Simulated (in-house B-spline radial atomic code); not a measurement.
## Response and correlation of the polonium ion Po⁵⁶⁺

Closed shell [Ar] 3d10. Computed with an all-electron radial atomic-structure program (B-spline basis): Dirac-Hartree-Fock, relativistic RPA (time-dependent Dirac-Hartree-Fock) for the response and second-order many-body perturbation theory for correlation, no-pair Dirac-Coulomb Hamiltonian, finite nucleus.

Command:
```bash
python run_mb.py task.json out
```
Settings (nuclear radius in fm, box in bohr, cutoff in hartree):
```
basis_form          2
Z                   84
core_configuration  [Ar] 3d10
rms_radius          5.5628
mass_number         209
speed_of_light      137.036
box_radius          1.772
lmax                7
intervals           55
virtual_cutoff      176400.0
```

Cost of the run: 2.3 s on 1 thread of AMD EPYC 9R45, with other jobs on the host.

| multipole (bohr³, bohr⁵, bohr⁷) | uncoupled | coupled RPA |
| --- | --- | --- |
| dipole | 0.0011177 | 0.0010985 |
| quadrupole | 4.4072e-05 | ? |
| octupole | 2.5699e-06 | 2.6432e-06 |

(1) What is the coupled quadrupole polarisability?

(2) Which subshells carry the dipole polarisability?

(3) What does the dipole shielding factor come to?

Dipole polarisability at imaginary frequency:

```tsv
u (Eh)	α(iu) (bohr³)
0	0.001099
8.61	0.001093
21.5	0.001064
43	0.000974
64.6	0.0008555
86.1	0.0007346
129	0.0005308
172	0.0003877
215	0.000291
301	0.0001784
430	0.0001004
646	4.982e-05
861	2.976e-05
1290	1.41e-05
2150	5.339e-06
4300	1.387e-06
```

(4) What dispersion coefficients follow for two such ions (the dispersion part alone)?

Second-order correlation energy by the highest angular momentum of the excited pair (hartree): s -0.0311, p -0.2222, d -0.4875, f -0.5592, g -0.1869, h -0.08138, i -0.03684, k -0.01866.

(5) What is the second-order correlation energy at the partial-wave limit?

Results:

(1) 4.5081e-05 atomic units, +2 % against the uncoupled value.

(2) 3d5/2 47.6 %, 3d3/2 29.6 %, 3p3/2 15.9 %.

(3) The dipole shielding factor is 0.334, against the exact N/Z = 28/84 = 0.333 of the non-relativistic theorem.

(4) C6 = (3/π)∫α(iu)²du = 0.0001138 hartree·bohr⁶ and C8 = 2.439e-05 hartree·bohr⁸.

(5) The listed waves sum to -1.6238 hartree; extrapolating the increments as (l + 1/2)⁻⁴ gives -1.662 hartree, -1.62 eV per electron.
